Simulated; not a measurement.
All-electron atom: Fr+ in [Rn]. Method: scalar-relativistic Kohn-Sham, LDA (Slater exchange, VWN5 correlation), spin-polarised, spherical densities, finite nucleus; Fermi nuclear charge, rms radius 5.6951 fm; computed with a radial shooting solver on a logarithmic mesh with Libxc functionals.

Normalised radial functions P(r) = r R(r), r in bohr:

```
   r/bohr * 5p, o 6s, + 6p (the largest magnitude, 1.23, reaches the edge; | marks zero, & curves that meet)
0.0009005                             &o
  0.00122                             &o
 0.001641                             &o
 0.002224                             & o
  0.00299                             +*o
  0.00402                             +*o
 0.005448                             +*o
 0.007324                             |+&
 0.009926                             |+o*
  0.01335                             |o+ *
  0.01809                             o +   *
  0.02432                           o |  +    *
  0.03296                          o  |  +    *
  0.04431                          o  | +   *
  0.06005                           o |&
  0.08074                       *   + | o
   0.1094                  *      +   |    o
   0.1471                     *    +  |   o
   0.1978                          o  |+ *
   0.2681                      o      |    +         *
   0.3604                          o  |   +       *
   0.4884                      *  +   |      o
   0.6567    *               +        |         o
     0.89  *                      +  o|
    1.197             *o              |      +
    1.622         o              *    |               +
     2.18              o             *|               +
    2.955                       o     *          +
    3.973                           o *    +
    5.384                             &+
    7.239                             &
```

5p: eigenvalue -148.97 eV, 3 radial nodes at r = 0.0642, 0.184, 0.442 bohr, <r> = 0.847 bohr, 90 % of the charge inside 1.21 bohr. 6s: eigenvalue -34.011 eV, 5 radial nodes at r = 0.0170, 0.0690, 0.177, 0.395, 0.880 bohr, <r> = 1.76 bohr, 90 % of the charge inside 2.52 bohr. 6p: eigenvalue -17.613 eV, 4 radial nodes at r = 0.0641, 0.183, 0.428, 1.01 bohr, <r> = 2.23 bohr, 90 % of the charge inside 3.27 bohr.

Run time: the run behind this needed 0.31 s on one thread (processor not recorded).
